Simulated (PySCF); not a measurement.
A geometry optimisation on Ga(IMe)Et3, `C[CH2][Ga]([CH2]C)([CH2]C)<-[c-]1n(C)cc[n+]1C`.

Method: PBE0-D3(BJ)/def2-SVP geometry optimisation, gas phase (PySCF 2.14.0). Start geometry: GFN2-xTB. A driver script takes a list of jobs; this job's settings line and coordinates (Å) are shown.

Command:
```bash
OMP_NUM_THREADS=2 python probes_run.py task.json out
```

Input:
```
{"job": {"xc": "PBE0", "basis": "def2-SVP", "d3": "d3bj", "grid": 1, "maxiter": 40, "shake": 0.03, "kind": "geom"}, "charge": 0, "multiplicity": 1}
Ga     0.132820    -0.276120    -0.870060
C      0.055130    -0.084370     1.278430
N      0.857230    -0.748460     2.057270
C      2.058560    -1.610320     1.615130
C      0.621690    -0.521090     3.363920
C     -0.448160     0.349780     3.405640
N     -0.735330     0.573830     2.110300
C     -1.836470     1.393730     1.679650
H      2.916270    -1.085510     1.675190
H      2.017000    -2.493200     2.310950
H      1.690780    -1.943450     0.638360
H      1.203120    -0.935360     4.220220
H     -1.063520     0.789050     4.204980
H     -2.057180     1.261990     0.642080
H     -2.800580     1.014320     2.208250
H     -1.713760     2.472470     1.948130
C      2.062380    -0.228850    -1.471110
C      2.167010     0.147320    -2.924510
H      2.506170    -1.279580    -1.341790
H      2.606140     0.439970    -0.853370
H      3.187590     0.102910    -3.298550
H      1.644000    -0.615180    -3.597050
H      1.834670     1.171180    -3.177400
C     -0.863500     1.478290    -1.693240
C     -0.150200     2.764690    -1.267140
H     -1.963120     1.576450    -1.494270
H     -0.775490     1.316710    -2.717990
H     -0.634970     3.666060    -1.765120
H     -0.273520     2.960270    -0.229040
H      0.839870     2.830610    -1.566740
C     -1.010270    -1.968710    -1.043630
C     -2.386010    -1.927190    -0.504960
H     -0.462120    -2.767780    -0.564300
H     -1.078720    -2.239900    -2.101960
H     -2.953410    -2.801930    -0.620320
H     -2.357640    -1.690000     0.634990
H     -2.970810    -1.016210    -0.880390
```

Output:
```
step   0  E = -2465.80064171  max force = 0.127022
step   1  E = -2465.85036647  max force = 0.025263
step   2  E = -2465.83051393  max force = 0.058520
step   3  E = -2465.85229252  max force = 0.022919
step   4  E = -2465.85454840  max force = 0.015163
step   5  E = -2465.85676456  max force = 0.004582
step   6  E = -2465.85699551  max force = 0.005689
step   7  E = -2465.85732099  max force = 0.001904
step   8  E = -2465.85737976  max force = 0.000640
step   9  E = -2465.85741247  max force = 0.000706
step  10  E = -2465.85743769  max force = 0.000865
step  11  E = -2465.85747065  max force = 0.000761
step  12  E = -2465.85750494  max force = 0.000610
step  13  E = -2465.85754343  max force = 0.000526
step  14  E = -2465.85757943  max force = 0.000685
step  15  E = -2465.85759977  max force = 0.000497
step  16  E = -2465.85762148  max force = 0.000312
step  17  E = -2465.85763308  max force = 0.000463
step  18  E = -2465.85763615  max force = 0.000502
step  19  E = -2465.85763238  max force = 0.000371
step  20  E = -2465.85763164  max force = 0.000212
step  21  E = -2465.85763175  max force = 0.000184
optimisation converged
```

Energies in Eh; «max force» is the largest Cartesian gradient component in Eh/bohr.

Q: Give the first gradient maximum in eV/Å.

A: With 1 Eh/bohr = 51.422 eV/Å, 6.532 eV/Å.

Q: At which steps does the energy rise by more than 1e-5 Eh?

A: At step 2 (+19.85 mEh).

In short: final energy -2465.85763 Eh after 21 steps; dipole 7.26 D.

The run took 16 min wall, 36 min CPU on 2 threads of an Intel Xeon 6975P-C (shared host), and the process peaked at 3.4 GiB of memory.
Labels such as C1 count atoms from 1, the log's own numbers from 0.
